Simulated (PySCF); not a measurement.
Isomers of C4H5F2N, one GFN2-xTB conformer each. Single-point energies are computed at PBE0/pcSseg-1 (PySCF, gas phase, no added dispersion term), electronic only.

| SMILES | GFN2-xTB relative energy (kJ/mol) |
| --- | --- |
| [H]/N=C(\C=C)C(F)F | 0.0 |
| [H]/N=C\C(=C\F)CF | 2.6 |

Conformers: `[H]/[N:4]=[C:3](\[CH:2]=[CH2:1])[CH:5]([F:6])[F:7]` with C1–C2–C3–N4 180°, C2–C3–C5–F6 -59°; `[H]/[N:1]=[CH:2]\[C:3](=[CH:4]\[F:5])[CH2:6][F:7]` with N1–C2–C3–C4 180°, C2–C3–C6–F7 54°.

Q: What does PBE0/pcSseg-1 give for the same structures?

A: 
| SMILES | PBE0/pcSseg-1 E (Eh) | PBE0/pcSseg-1 (kJ/mol) | GFN2-xTB (kJ/mol) | point group |
| --- | --- | --- | --- | --- |
| [H]/N=C(\C=C)C(F)F | -409.35188 | 0.0 | 0.0 | Cs |
| [H]/N=C\C(=C\F)CF | -409.33887 | 34.2 | 2.6 | C1 |

Both levels put the same isomer lowest. As drawn, the lower has two fluorines on one carbon, which the higher lacks.

Q: Which frontier levels, dipoles and rotational constants go with these structures?

A: 
```csv
SMILES,"HOMO (eV, PBE0/pcSseg-1)",LUMO (eV),dipole (D),"A, B, C (MHz)"
[H]/N=C(\C=C)C(F)F,-8.16,-1.75,2.35,"3128, 2627, 1910"
[H]/N=C\C(=C\F)CF,-7.64,-1.40,2.60,"3807, 1960, 1351"
```

Of two timed runs behind this (PBE0/pcSseg-1 NMR shielding; inputs of 12 atoms), the shorter took 13 s of wall time and the longer 18 s, on one thread of Arm Neoverse V1 or Intel Xeon Platinum 8488C. The hosts were shared, so the times are rough.
